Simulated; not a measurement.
```yaml
crystal:
  periodic: [false, false, false]
  atoms:
    - {symbol: C, position_ang: [-2.955944, -1.860902, -1.875024]}
    - {symbol: C, position_ang: [-1.568002, -1.896824, -1.277149]}
    - {symbol: O, position_ang: [-1.193560, -0.639529, -0.794186]}
    - {symbol: Zr, position_ang: [-0.588362, 1.025323, -0.092684]}
    - {symbol: F, position_ang: [-0.468109, 2.304017, -1.521080]}
    - {symbol: F, position_ang: [-1.839114, 1.643226, 1.227772]}
    - {symbol: O, position_ang: [1.125793, 0.828602, 0.715441]}
    - {symbol: C, position_ang: [2.378429, 0.600650, 1.292670]}
    - {symbol: C, position_ang: [2.907199, 1.849264, 1.960855]}
    - {symbol: H, position_ang: [-3.234120, -2.850065, -2.247102]}
    - {symbol: H, position_ang: [-2.998134, -1.155558, -2.707625]}
    - {symbol: H, position_ang: [-3.689823, -1.555779, -1.126144]}
    - {symbol: H, position_ang: [-0.838207, -2.218606, -2.029521]}
    - {symbol: H, position_ang: [-1.527476, -2.619210, -0.453246]}
    - {symbol: H, position_ang: [2.289342, -0.212630, 2.022702]}
    - {symbol: H, position_ang: [3.071584, 0.264409, 0.512489]}
    - {symbol: H, position_ang: [2.228382, 2.180627, 2.749463]}
    - {symbol: H, position_ang: [3.885537, 1.654972, 2.407374]}
    - {symbol: H, position_ang: [3.014585, 2.658014, 1.234975]}
basis:
  gaussian: {orbitals: "6-311G**"}
hamiltonian: {xc: {name: wB97X}}
output: {forces: true}
```

```sh
$ dft run in.yaml --threads 4 --pin off --events-out ev --progress --plain --max-ram 46080MiB --backend cpu
```

(1) How does the program answer? (Best estimate.)

## Answers

(1) Computed: The input was rejected before any iteration.
```
Error: <dir> can't be read: No such file or directory (os error 2)
```
